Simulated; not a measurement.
Neutral einsteinium, 99 electrons, occupied as [Rn] 5f11 7p2 (not the ground configuration).

Calculated with a radial shooting solver on a logarithmic mesh with Libxc functionals: Dirac Kohn-Sham, BLYP, spin-unpolarised, spherical densities, finite nucleus; open shells fill j = l - 1/2 first; Fermi nuclear charge, rms radius 5.85 fm (estimated from 0.836 A^(1/3) + 0.57 fm).

Energy parts (eV):
part                       energy
total                  -924394.86
kinetic                1181411.21
electron-nucleus      -2431861.38
Hartree                 341058.55
exchange-correlation    -15003.24

Orbitals (lengths in bohr, moments of r in powers of bohr; r(max) is where P^2 peaks):
1s1/2: occ. 2; eigenvalue (eV) -138599.5; <r^2> 0.0002116; <1/r> 140.6; r(max) 0.007067; <r^4> 1.315e-07
2s1/2: occ. 2; eigenvalue (eV) -26636.68; <r^2> 0.003075; <1/r> 36.19; r(max) 0.04325; <r^4> 0.00001713
2p1/2: occ. 2; eigenvalue (eV) -25790.90; <r^2> 0.002077; <1/r> 36.24; r(max) 0.03013; <r^4> 9.520e-06
2p3/2: occ. 4; eigenvalue (eV) -20240.66; <r^2> 0.003233; <1/r> 24.83; r(max) 0.04002; <r^4> 0.00002059
3s1/2: occ. 2; eigenvalue (eV) -6878.163; <r^2> 0.01996; <1/r> 13.04; r(max) 0.1226; <r^4> 0.0006080
3p1/2: occ. 2; eigenvalue (eV) -6482.623; <r^2> 0.01776; <1/r> 12.97; r(max) 0.1129; <r^4> 0.0005066
3p3/2: occ. 4; eigenvalue (eV) -5179.410; <r^2> 0.02379; <1/r> 9.941; r(max) 0.1323; <r^4> 0.0008866
3d3/2: occ. 4; eigenvalue (eV) -4554.124; <r^2> 0.01768; <1/r> 9.845; r(max) 0.1011; <r^4> 0.0005500
3d5/2: occ. 6; eigenvalue (eV) -4301.743; <r^2> 0.01926; <1/r> 9.284; r(max) 0.1062; <r^4> 0.0006420
4s1/2: occ. 2; eigenvalue (eV) -1824.810; <r^2> 0.09118; <1/r> 5.598; r(max) 0.2719; <r^4> 0.01190
4p1/2: occ. 2; eigenvalue (eV) -1640.661; <r^2> 0.08997; <1/r> 5.494; r(max) 0.2670; <r^4> 0.01185
4p3/2: occ. 4; eigenvalue (eV) -1288.520; <r^2> 0.1158; <1/r> 4.455; r(max) 0.3039; <r^4> 0.01948
4d3/2: occ. 4; eigenvalue (eV) -996.7351; <r^2> 0.1130; <1/r> 4.282; r(max) 0.2906; <r^4> 0.01957
4d5/2: occ. 6; eigenvalue (eV) -933.8654; <r^2> 0.1209; <1/r> 4.084; r(max) 0.3008; <r^4> 0.02232
4f5/2: occ. 6; eigenvalue (eV) -549.3353; <r^2> 0.1101; <1/r> 3.843; r(max) 0.2515; <r^4> 0.02107
4f7/2: occ. 8; eigenvalue (eV) -531.9875; <r^2> 0.1137; <1/r> 3.769; r(max) 0.2559; <r^4> 0.02242
5s1/2: occ. 2; eigenvalue (eV) -418.1219; <r^2> 0.3745; <1/r> 2.537; r(max) 0.5544; <r^4> 0.1960
5p1/2: occ. 2; eigenvalue (eV) -342.3649; <r^2> 0.3996; <1/r> 2.427; r(max) 0.5658; <r^4> 0.2269
5p3/2: occ. 4; eigenvalue (eV) -251.9296; <r^2> 0.5155; <1/r> 2.029; r(max) 0.6396; <r^4> 0.3786
5d3/2: occ. 4; eigenvalue (eV) -140.8316; <r^2> 0.6270; <1/r> 1.809; r(max) 0.6784; <r^4> 0.5913
5d5/2: occ. 6; eigenvalue (eV) -127.4303; <r^2> 0.6753; <1/r> 1.729; r(max) 0.7016; <r^4> 0.6881
6s1/2: occ. 2; eigenvalue (eV) -59.7697; <r^2> 1.837; <1/r> 1.051; r(max) 1.166; <r^4> 4.896
6p1/2: occ. 2; eigenvalue (eV) -37.4238; <r^2> 2.310; <1/r> 0.9296; r(max) 1.265; <r^4> 8.076
6p3/2: occ. 4; eigenvalue (eV) -23.6840; <r^2> 3.331; <1/r> 0.7523; r(max) 1.485; <r^4> 17.20
5f5/2: occ. 6; eigenvalue (eV) -7.4755; <r^2> 1.621; <1/r> 1.190; r(max) 0.8405; <r^4> 6.424
5f7/2: occ. 5; eigenvalue (eV) -5.6974; <r^2> 1.789; <1/r> 1.147; r(max) 0.8587; <r^4> 8.389
7s1/2: occ. 0; eigenvalue (eV) -5.3797; <r^2> 15.43; <1/r> 0.3404; r(max) 3.113; <r^4> 374.9
6d3/2: occ. 0; eigenvalue (eV) -2.5140; <r^2> 12.13; <1/r> 0.4199; r(max) 2.193; <r^4> 317.3
7p1/2: occ. 2; eigenvalue (eV) -2.2528; <r^2> 28.01; <1/r> 0.2526; r(max) 4.047; <r^4> 1312
6d5/2: occ. 0; eigenvalue (eV) -1.9851; <r^2> 14.82; <1/r> 0.3815; r(max) 2.375; <r^4> 481.8
7p3/2: occ. 0; eigenvalue (eV) -1.4722; <r^2> 41.44; <1/r> 0.2062; r(max) 4.958; <r^4> 2864

The highest occupied level is 7p1/2 at -2.253 eV. The configuration is held as typed, so some empty levels lie below it. Summed over all electrons, <r^2> = 110.4 bohr^2, which gives a Langevin (diamagnetic) susceptibility term of -87.5 x 10^-6 cm^3/mol. The density falls to 0.001 e/bohr^3 at r = 5.43 bohr. The electron density at the nucleus is 1.121e+07 e/bohr^3.

Timing: the calculation behind this took 0.24 s on one thread (processor not recorded).
